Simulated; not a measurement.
System: BH₂SeCl, charge 0, singlet. BH2SeCl (SMILES B(Cl)[SeH]).
B3LYP-D3(BJ)/def2-TZVP minimum from the program:
```
B
H 1 1.1840
Cl 1 1.7492 2 119.29
Se 1 1.9221 2 116.76 3 -180.00
H 4 1.4728 1 96.75 2 -180.00
```

Quantity: atomisation energy (electronic, to ground-state atoms), in kcal/mol. UHF or UKS for unpaired electrons; spin-orbit terms are left out. Cores are frozen in correlated methods (noble-gas shells, and filled d and f shells in the p block). No relativity. CBS(X,Y): correlation extrapolated as X^-3, Hartree-Fock from the larger set. A bracket is a step between two methods taken in the basis named. Double hybrids freeze cores in their MP2 part. Where a partner has so few electrons that a lower coupled-cluster level is exact, that level stands in.

CCSD(T)/CBS(def2-TZVPP,def2-QZVPP) + [CCSDT(Q) - CCSD(T)]/def2-TZVPP gives 365.8 kcal/mol.

Problem. What does PBE/def2-TZVPD give here, and how do the other levels compare?

Solution. PBE gives 375.0 kcal/mol, 9.2 kcal/mol above it. Differences of the others: PBE0/def2-TZVPD 3.5; B2PLYP/def2-TZVPD -3.9; CCSD(T)/CBS(def2-TZVPP,def2-QZVPP) -0.2 kcal/mol.
